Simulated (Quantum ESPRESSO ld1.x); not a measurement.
Question: The mean radii <r> (bohr) of the occupied orbitals of an atom or ion are listed with their occupations. Calculated with ld1.x of Quantum ESPRESSO 7.5: scalar-relativistic Kohn-Sham, LDA (Slater exchange, Perdew-Zunger correlation), spin-polarised, spherical densities, point nucleus.

orbital  occ.      <r>
1s up       1  0.01278
1s down     1  0.01278
2s up       1  0.05366
2s down     1  0.05366
2p up       3  0.05066
2p down     3  0.05066
3s up       1   0.1386
3s down     1   0.1386
3p up       3   0.1439
3p down     3   0.1439
3d up       5   0.1312
3d down     5   0.1312
4s up       1   0.2987
4s down     1   0.2987
4p up       3   0.3239
4p down     3   0.3239
4d up       5   0.3352
4d down     5   0.3351
4f up       7   0.3274
4f down     7   0.3272
5s up       1   0.6116
5s down     1   0.6103
5p up       3   0.6897
5p down     3   0.6878
5d up       5   0.7944
5d down     5   0.7911
6s up       1    1.251
6s down     1    1.254
6p up       2    1.447
5f up       5    1.035

Name the element and its charge. Open shells, if any, are filled with parallel spins first.

Answer: Z = 96, curium, charge +9: Cm9+ in [Hg] 5f5 6p2. The 1s radius gives Z: for a bare nucleus <r> = (2 gamma + 1)/(2Z) with gamma = sqrt(1 - (Z/c)^2), 0.01264 bohr for Z = 96, and screening makes it slightly larger (0.01278 here). The occupations add up to 87, and the charge is Z minus that.

The calculation behind this took 3 s on one thread (processor not recorded).
